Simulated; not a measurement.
Total energies of `C[C@H]1[SiH2][C@@H]1Cl`.

Z-matrix (Å, degrees):
```
C
C 1 1.507
H 1 1.095 2 111.0
H 1 1.092 2 111.0 3 -120.3
H 1 1.093 2 111.5 3 120.0
Si 2 1.862 1 126.3 3 -151.8
C 2 1.531 1 118.3 3 -72.7
H 2 1.089 1 114.1 3 61.9
H 6 1.476 2 118.6 1 -147.4
H 6 1.479 2 120.4 1 6.0
Cl 7 1.762 2 118.1 1 123.5
H 7 1.086 2 114.3 1 -8.6
```

The species carries charge 0 and has multiplicity 1. The geometry is a stationary point of PBE0-D4/def2-TZVP. Basis def2-TZVPP.

RPA on PBE orbitals: Hartree–Fock energy of these orbitals -866.06741 Eh, correlation -1.39944 Eh (frozen core).

```tsv
functional	energy without D4 (Eh)	D4 term (kJ/mol)
r2SCANh	-868.10752	-7.3
BHLYP	-868.16467	-34.0
```

Give the same for LDA (SPW92), PBE, revPBE, BLYP, r2SCAN, B97M-V, PBE0, B3LYP, r2SCAN0, HSE06 (plane-wave form), CAM-B3LYP, LC-ωPBE, ωB97X-V, ωB97M-V, B2PLYP, PBE-QIDH. (An estimate is asked.)

The calculation gave: 
| functional | energy without D4 (Eh) | D4 term (kJ/mol) |
| --- | --- | --- |
| LDA (SPW92) | -864.48014 | – |
| PBE | -867.74225 | -27.7 |
| revPBE | -868.06537 | -84.7 |
| BLYP | -868.16732 | -61.1 |
| r2SCAN | -868.11478 | -6.9 |
| B97M-V | -868.05772 | – |
| PBE0 | -867.82727 | -23.5 |
| B3LYP | -868.28514 | -44.8 |
| r2SCAN0 | -868.09773 | -8.1 |
| HSE06 (plane-wave form) | -867.80552 | -21.9 |
| CAM-B3LYP | -868.19183 | -23.9 |
| LC-ωPBE | -867.95443 | – |
| ωB97X-V | -868.10021 | – |
| ωB97M-V | -868.13525 | – |
| B2PLYP | -867.87870 | – |
| PBE-QIDH | -867.64105 | – |

B3LYP takes the VWN-RPA correlation (the form of Gaussian; ORCA's B3LYP/G). HSE06 is the plane-wave form, built on full-range PBE exchange. The double hybrids freeze the cores in their second-order part.

LC-ωPBE has ω = 0.4 bohr⁻¹.

Wall times of runs on this molecule (12 atoms): LC-wPBE/def2-TZVPP single point, 3.5 s; PBE0-D4/def2-TZVPP single point, 4.1 s; wB97X-V/def2-TZVPP single point, 10 s; wB97M-V/def2-TZVPP single point, 16 s; PBE0-D4/def2-TZVP relaxation, 41 s; PBE0-D4/def2-TZVP vibrational analysis, 11 min. They ran on 4 threads (processor not recorded). The program was a development build.
